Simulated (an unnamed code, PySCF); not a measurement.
Al2(mu-Me)2(Me)4 (C₆H₁₈Al₂), SMILES [CH3][Al]([CH3])[CH3].[CH3][Al]([CH3])[CH3] (of the two monomers; the molecule is their bridged dimer), neutral, multiplicity 1.

Geometry optimised at PBE-D3(BJ)/def2-SVP. The isomer is the one that the SMILES or the coordinates give; other isomers of the formula were not compared.

Vertical ionisation energy (IE) and electron affinity (EA) in eV. Rows of orbital energies are one-electron estimates. Where ΔSCF, EOM or ADC give a negative EA the extra electron is unbound and the value depends on the basis.

| level | IE | EA |
|---|---|---|
| −ε(HOMO), −ε(LUMO), CAM-B3LYP/def2-SVP (PySCF) | 8.81 | -1.75 |
| ΔSCF, PBE0/def2-SVPD (unnamed code), final states of multiplicity 2 and 2 | ___ | ___ |

Question: What belongs in the gaps? (An estimate is asked for; the answer gives what the named calculation found.)

Answer: 
- ΔSCF, PBE0/def2-SVPD (unnamed code), final states of multiplicity 2 and 2, IE: 9.05
- ΔSCF, PBE0/def2-SVPD (unnamed code), final states of multiplicity 2 and 2, EA: -0.78

Question: What vertical singlet–triplet gap does ΔSCF give with PBE0/def2-SVPD (unnamed code)? (Estimate from the structure and the level; the computed values follow.)

Answer: 6.45 eV (triplet above singlet where positive).
